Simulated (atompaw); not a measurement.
What the settings do to the PAW (atompaw) potential of technetium

Base potential:

```
Element                 : technetium (Tc)
Generator               : atompaw 4.2.0.5
Type                    : PAW
Functional              : PBE
Relativity              : scalar-relativistic
Frozen core             : [Ar] 3d10
Valence charge          : 15
Reference configuration : 4s2 4p6 4d5 5s2 5p0
Partial waves           : 4s (bound): rc 1.85 bohr; 5s (bound): rc 2.30 bohr; 4p (bound): rc 1.90 bohr; 5p (bound, empty): rc 2.30 bohr; 4d (bound): rc 2.30 bohr; 4d channel at 1.35 Ry: rc 2.30 bohr
Local potential         : ultrasoft scheme with l = 3 at 0 Ry, radius 2.20 bohr
Core correction         : smooth core density matched at 1.20 bohr
Augmentation charge     : sinc compensation charge, radius 1.70 bohr; PAW radius 2.30 bohr; waves and projectors: custom rrkj gramschmidtortho
```

Cutoffs, loose and tight: the cutoffs (Ry, on a coarse ladder) from which the occupation-weighted sum of valence levels, in a spherical-Bessel basis at the reference potential, stays within 10 and 1 mRy of its value at 400 Ry. They see the waves, projectors and local potential, not the compensation charge or the core. A dash means not determined.

```csv
change,outcome,"cutoff, loose","cutoff, tight",bound ghosts
base,generated,25 Ry,40 Ry,none
core correction smooth core density matched at 0.98 bohr,generated,25 Ry,40 Ry,none
"augmentation sinc compensation charge, radius 1.20 bohr; PAW radius 2.30 bohr; waves and projectors: custom rrkj gramschmidtortho",generated,25 Ry,40 Ry,none
"augmentation sinc compensation charge, radius 1.70 bohr; PAW radius 2.30 bohr; waves and projectors: custom rrkj vanderbiltortho",generated,25 Ry,40 Ry,none
wave 4p (bound): rc 1.90 bohr becomes 4p (bound): rc 1.48 bohr,generated,35 Ry,70 Ry,none
functional LDA (PW92),generated,25 Ry,40 Ry,none
"local potential ultrasoft scheme with l = 3 at 0 Ry, radius 1.72 bohr",failed: atompaw: The overlap operator has at least one negative eigenvalue!,–,–,–
```

(1) What comes out with this change to the base: all radii scaled by about 1.19 (s 2.20, p 2.26, d 2.74 bohr); local potential ultrasoft scheme with l = 3 at 0 Ry, radius 2.62 bohr; augmentation sinc compensation charge, radius 2.02 bohr; PAW radius 2.74 bohr; waves and projectors: custom rrkj gramschmidtortho; core correction smooth core density matched at 1.42 bohr?

Results:

(1) outcome: generated; cutoff, loose: 18 Ry; cutoff, tight: 30 Ry; bound ghosts: none.

Cost: 8 timed runs behind this (1 unconverged or failed) lasted 2.6 to 3.4 s of wall time each (median 2.9 s), on one thread (processor not recorded).
